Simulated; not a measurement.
## CH4S2Si: structure from calculated spectroscopic constants

These gas-phase data were calculated for one isomer of CH4S2Si at PBE0-D3(BJ)/def2-SVP (harmonic, unscaled wavenumbers; equilibrium rotational constants with average atomic masses):

```
rotational constants            : 4.681, 2.358, 1.584 GHz
all wavenumbers above 1500 cm⁻¹ : 3195, 3165, 3062, 2719
```

Candidates:

(1) `CS[SiH]=S`, a singlet
(2) `C[SiH]1SS1`, a singlet
(3) `C[Si](=S)S`, a singlet

Q: Which structure fits?

A: Candidate (3). The band at 2719 cm⁻¹ lies where the S–H stretch is expected; (1), (2) have no mode between 2500 and 2800 cm⁻¹.

The same quantities for all candidates:

```
     rotational constants (GHz)  wavenumbers above 1500 cm⁻¹  E above the lowest, PBE0-D3(BJ)/def2-SVP (kcal/mol)
(1)          7.015, 2.03, 1.591       3205, 3189, 3067, 2259                                                 13.8
(2)          5.189, 2.883, 2.15       3188, 3164, 3061, 2273                                                 16.2
(3)         4.681, 2.358, 1.584       3195, 3165, 3062, 2719                                                  0.0
```

Each candidate is one conformer. Programs: an electronic-structure code.

Cost: 6 timed runs behind this (inputs of 8 atoms) took 39 s to 5 min of wall time each (median 3.3 min), on one thread of AMD EPYC (Zen 3). Launch command: `dft run input.yaml --threads 1 --pin off --max-ram 2610MiB --events-out events.jsonl --progress --plain --runs-dir runs`. The hosts were shared with other jobs. The program was a development build.
